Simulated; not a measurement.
Reactions of C2H6Cl2Si (`C[SiH](Cl)CCl`).

Isolated molecules relaxed with PBE0-D4/def2-TZVP; ΔE leaves out vibrations. CCSD(T)/CBS adds triple-zeta CCSD(T) − MP2 to the extrapolated MP2 energy (def2 sets, frozen cores). This one scheme is used for every species. DFT in def2-TZVPP. B3LYP here is the variant with VWN-RPA as its local correlation; programs differ in this. Triplets are unrestricted, without spin–orbit coupling. def2 core potentials past Kr. For Br, I, Sb, Te outer-core shells are correlated without core-valence functions, which leaves a few kJ/mol of doubt a bond. Scalar relativity is left out up to krypton. Each species was taken in one conformer, which may not be the lowest.

```json
{"reaction": "`C[SiH](Cl)CCl` + HI → `ClC[SiH](Cl)I` + CH₄", "CCSD/CBS(def2) (eV)": "-0.85", "ωB97M-V (eV)": "-0.80", "B3LYP-D4 (eV)": "-0.84", "CCSD(T)/CBS(def2) (eV)": "-0.87"}
{"reaction": "`C[SiH](Cl)CCl` + H₂S → `S[SiH](Cl)CCl` + CH₄", "CCSD/CBS(def2) (eV)": "-0.58", "ωB97M-V (eV)": "-0.58", "B3LYP-D4 (eV)": "-0.62", "CCSD(T)/CBS(def2) (eV)": "-0.60"}
{"reaction": "`C[SiH](Cl)CCl` + NH₃ → `N[SiH](Cl)CCl` + CH₄", "CCSD/CBS(def2) (eV)": "-0.63", "ωB97M-V (eV)": "-0.64", "B3LYP-D4 (eV)": "-0.67", "CCSD(T)/CBS(def2) (eV)": "-0.62"}
{"reaction": "`C[SiH](Cl)CCl` + H–F → `C[SiH](Cl)CF` + HCl", "CCSD/CBS(def2) (eV)": "0.46", "ωB97M-V (eV)": "0.39", "B3LYP-D4 (eV)": "0.36", "CCSD(T)/CBS(def2) (eV)": "0.49"}
{"reaction": "`C[SiH](Cl)CCl` → `ClC[SiH2]Cl` + `[CH2]` (triplet)", "CCSD/CBS(def2) (eV)": "4.95", "ωB97M-V (eV)": "5.12", "B3LYP-D4 (eV)": "4.99", "CCSD(T)/CBS(def2) (eV)": "5.07"}
{"reaction": "`C[SiH](Cl)CCl` + `O[BH][SbH2]` → `C[SiH](Cl)[SbH2]` + `OBCCl`", "CCSD/CBS(def2) (eV)": "-0.51", "ωB97M-V (eV)": "-0.50", "B3LYP-D4 (eV)": "-0.55", "CCSD(T)/CBS(def2) (eV)": "-0.51"}
{"reaction": "`C[SiH](Cl)CCl` → `C[SiH](Cl)Cl` + `[CH2]` (triplet)", "CCSD/CBS(def2) (eV)": "3.06", "ωB97M-V (eV)": "3.21", "B3LYP-D4 (eV)": "3.13", "CCSD(T)/CBS(def2) (eV)": "3.19"}
{"reaction": "`C[SiH](Cl)CCl` + H₂Te → `ClC[TeH]` + `C[SiH2]Cl`", "CCSD/CBS(def2) (eV)": "0.49", "ωB97M-V (eV)": "0.57", "B3LYP-D4 (eV)": "0.52", "CCSD(T)/CBS(def2) (eV)": "0.48"}
{"reaction": "`C[SiH](Cl)CCl` + HBr → `ClCBr` + `C[SiH2]Cl`", "CCSD/CBS(def2) (eV)": "0.71", "ωB97M-V (eV)": "0.73", "B3LYP-D4 (eV)": "0.69", "CCSD(T)/CBS(def2) (eV)": "0.71"}
{"reaction": "`C[SiH](Cl)CCl` + NH₃ → `C[SiH](Cl)CN` + HCl", "CCSD/CBS(def2) (eV)": "0.22", "ωB97M-V (eV)": "0.21", "B3LYP-D4 (eV)": "0.22", "CCSD(T)/CBS(def2) (eV)": "0.24"}
```

Largest T1 diagnostic: 0.015, for `O[BH][SbH2]`.

Wall-clock times of runs on species here (2 to 13 atoms): PBE0-D4/def2-TZVPP single point (23 runs), 0.15 to 8.5 s each; B3LYP-D4/def2-TZVPP single point (23 runs), 0.25 to 11 s each; B97M-V/def2-TZVPP single point (20 runs), 0.45 to 16 s each; PBE0-D4/def2-TZVP relaxation (23 runs), 0.6 to 47 s each; PBE0-D4/def2-TZVP vibrational analysis (20 runs), 1.2 s to 4 min each; CCSD(T)/def2-TZVPP single point (23 runs), 0.25 s to 4.6 min each. They ran on 2 to 4 threads of various AMD EPYC, Arm Neoverse and Intel Xeon processors (where recorded). Some hosts were shared with other jobs. The program was a development build.
